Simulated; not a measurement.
Species: SnH₂F, charge 0, doublet. SnH2F (SMILES [F][SnH2], doublet).
B3LYP-D3(BJ)/def2-TZVP minimum from the program:
```
Sn
F 1 1.9486
H 1 1.7371 2 102.89
H 1 1.7371 3 112.86 2 -110.18
```
Charge 0, spin multiplicity 2.

Total energies in hartree. Radicals and triplets start from unrestricted determinants; spin-orbit coupling is neglected. Cores are frozen in correlated methods (noble-gas shells, and filled d and f shells in the p block). Past Kr the def2 sets carry scalar-relativistic core potentials. For partners of very few electrons the exact lower level stands in for a higher one. Spin-orbit terms, left out, reach several kcal/mol for Br and I, and more for heavier atoms.

```tsv
species	HF/def2-TZVPP	CCSD(T)/def2-TZVPP	HF/def2-QZVPP	CCSD(T)/def2-QZVPP	CCSDT(Q)/def2-TZVPP
1: SnH2F (SMILES [F][SnH2], doublet)	-313.99079	-314.36595	-313.99838	-314.40500	-314.36702
2: Sn (triplet)	-213.33992	-213.39742	-213.34066	-213.40091	-213.39789
3: F (doublet)	-99.41180	-99.62506	-99.41589	-99.65118	-99.62536
4: H (doublet)	-0.49981	-0.49981	-0.49998	-0.49998	-0.49981
```

Problem. Work out the atomisation energy (electronic, to ground-state atoms) in kcal/mol: take Hartree-Fock from def2-QZVPP, extrapolate the CCSD(T) correlation energy as X^-3 (X = 3, 4), and add CCSDT(Q) - CCSD(T) in def2-TZVPP. 1 hartree = 627.51 kcal/mol.

Solution. 
Species 1: correlation (64·(-0.40662) - 27·(-0.37516))/37 = -0.42958; step -0.00107; E1 = -313.99838 + (-0.42958) + (-0.00107) = -314.42903
Species 2: correlation (64·(-0.06025) - 27·(-0.05750))/37 = -0.06226; step -0.00047; E2 = -213.34066 + (-0.06226) + (-0.00047) = -213.40339
Species 3: correlation (64·(-0.23529) - 27·(-0.21326))/37 = -0.25137; step -0.00030; E3 = -99.41589 + (-0.25137) + (-0.00030) = -99.66756
Species 4: correlation (64·(0.00000) - 27·(0.00000))/37 = 0.00000; step +0.00000; E4 = -0.49998 + (0.00000) + (+0.00000) = -0.49998
-1·E1 +1·E2 +1·E3 +2·E4 = 0.35812 hartree = 224.7 kcal/mol.
